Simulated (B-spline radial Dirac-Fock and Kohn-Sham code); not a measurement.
Form factor and incoherent scattering function of Zn²⁷⁺

System: the Zn²⁷⁺ ion, configuration [He] 2s1.

Input of the calculation (task.json; shells as n, l, electrons):

```json
{"items": [{
  "Z": 30,
  "q": 27,
  "cfg": [[1, 0, 2], [2, 0, 1]],
  "A": 64,
  "rrms": 3.9283,
  "do": ["scatter"],
  "s": [0.0, 0.06, 0.08, 0.1, 0.12, 0.15, 0.19, 0.24, 0.3, 0.38, 0.48, 0.6, 0.76, 0.95, 1.2, 1.51, 1.89, 2.38, 3.0, 3.77, 4.74, 5.96, 7.5],
  "pz": [0, 0.1, 0.2, 0.3, 0.4, 0.5, 0.6, 0.8, 1.0, 1.2, 1.4, 1.6, 1.8, 2.0, 2.5, 3.0, 4.0, 5.0, 7.0, 10.0, 15.0, 20.0, 30.0, 40.0, 60.0, 100.0],
  "hv_scatter": [1000, 2000, 17479.3, 20000, 30000, 50000, 500000, 1000000]
}]}
```

Launch: `python xray_run.py task.json out`

Level of theory: relativistic Hartree-Fock (Dirac-Fock) wave functions, averaged over the configuration; a radial atomic solver. f₀ is the Fourier transform of the spherical electron density, S the Waller-Hartree incoherent function, and s = sin θ/λ. The electron scattering factor follows from the Mott-Bethe formula f_e = 0.023934 Å⁻¹·(Z − f₀)/s².

| s (Å⁻¹) | f₀ | S | f_e (Å) |
| --- | --- | --- | --- |
| 0 | 3.000 | 0.000 | – |
| 0.06 | 2.999 | 0.003 | 179.515 |
| 0.08 | 2.997 | 0.005 | 100.981 |
| 0.1 | 2.996 | 0.008 | 64.632 |
| 0.12 | 2.994 | 0.012 | 44.886 |
| 0.15 | 2.991 | 0.018 | 28.731 |
| 0.19 | 2.985 | 0.029 | 17.911 |
| 0.24 | 2.976 | 0.047 | 11.229 |
| 0.3 | 2.963 | 0.072 | 7.190 |
| 0.38 | 2.942 | 0.114 | 4.485 |
| 0.48 | 2.908 | 0.176 | 2.814 |
| 0.6 | 2.860 | 0.265 | 1.804 |
| 0.76 | 2.783 | 0.398 | 1.128 |
| 0.95 | 2.676 | 0.567 | 0.725 |
| 1.2 | 2.522 | 0.784 | 0.457 |
| 1.51 | 2.325 | 1.018 | 0.291 |
| 1.89 | 2.098 | 1.237 | 0.187 |
| 2.38 | 1.856 | 1.441 | 0.119 |
| 3 | 1.633 | 1.652 | 0.075 |
| 3.77 | 1.438 | 1.901 | 0.048 |
| 4.74 | 1.240 | 2.189 | 0.031 |
| 5.96 | 1.007 | 2.478 | 0.020 |
| 7.5 | 0.745 | 2.719 | 0.012 |

f₀ starts at the number of electrons, 3, and has fallen to half at s ≈ 3.52 Å⁻¹. The sum of ⟨r²⟩ over the electrons is 0.05591 bohr². For an ion f_e diverges as s goes to zero, because of the net charge.
